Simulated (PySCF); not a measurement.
Geometries of 4 isomers of C2H8OSi, from PBE0-D3(BJ)/def2-SVP geometry optimisation, gas phase (PySCF). One conformer each, no zero-point energy, no frequencies.

Problem. Which isomer lies lowest at this level?
A.
```xyz
12
angstrom
C      1.972   -0.447   -0.165
O      0.591   -0.625   -0.125
C     -0.111    0.519    0.271
Si    -1.964    0.121    0.260
H      2.266    0.348   -0.880
H      2.427   -1.393   -0.489
H      2.384   -0.178    0.828
H      0.193    0.856    1.286
H      0.089    1.378   -0.406
H     -2.401   -0.266   -1.114
H     -2.719    1.340    0.688
H     -2.260   -0.995    1.205
```
B.
```xyz
12
angstrom
C      1.850    0.233    0.006
C      0.512   -0.445   -0.281
Si    -0.969    0.582    0.255
O     -2.423   -0.135   -0.146
H      1.940    1.192   -0.529
H      2.702   -0.393   -0.303
H      1.975    0.446    1.080
H      0.404   -0.659   -1.359
H      0.460   -1.425    0.227
H     -0.973    1.896   -0.449
H     -0.871    0.820    1.734
H     -2.591   -1.005    0.227
```
C.
```xyz
12
angstrom
O      1.414    0.669    0.812
C      1.066   -0.657    0.504
C      0.005   -0.746   -0.586
Si    -1.428    0.459   -0.296
H      1.768    1.080    0.015
H      1.957   -1.258    0.233
H      0.670   -1.087    1.438
H     -0.392   -1.774   -0.653
H      0.442   -0.527   -1.578
H     -2.570    0.087   -1.190
H     -1.045    1.867   -0.618
H     -1.890    0.386    1.123
```
D.
```xyz
12
angstrom
C     -1.559    0.016   -0.208
Si     0.221    0.483    0.156
C      1.345   -1.000    0.031
O      0.800    1.588   -0.963
H     -1.647   -0.423   -1.214
H     -1.922   -0.725    0.522
H     -2.230    0.888   -0.157
H      0.284    1.077    1.533
H      1.060   -1.774    0.761
H      2.391   -0.717    0.222
H      1.288   -1.440   -0.977
H      0.366    2.445   -0.981
```

Solution. D. That is `C[SiH](C)O` (dimethylsilanol), 13.3 kcal/mol below the next.

```
    SMILES        atoms numbered as above      E (Eh)  relative (kcal/mol)  relative (kJ/mol)  dipole (D)
C[SiH](C)O  [CH3:1][SiH:2]([CH3:3])[OH:4]  -445.29933                  0.0                0.0        1.14
 CC[SiH2]O   [CH3:1][CH2:2][SiH2:3][OH:4]  -445.27818                 13.3               55.5        1.85
 OCC[SiH3]   [OH:1][CH2:2][CH2:3][SiH3:4]  -445.22459                 46.9              196.2        1.97
 COC[SiH3]    [CH3:1][O:2][CH2:3][SiH3:4]  -445.20332                 60.2              252.1        1.57
```

As drawn, the lowest has an O–H bond and an Si–O bond, which the highest lacks.

Timing: 4 timed runs behind this (PBE0-D3(BJ)/def2-SVP geometry optimisation; inputs of 12 atoms) took 11 to 23 s of wall time each, on one thread (processor not recorded).
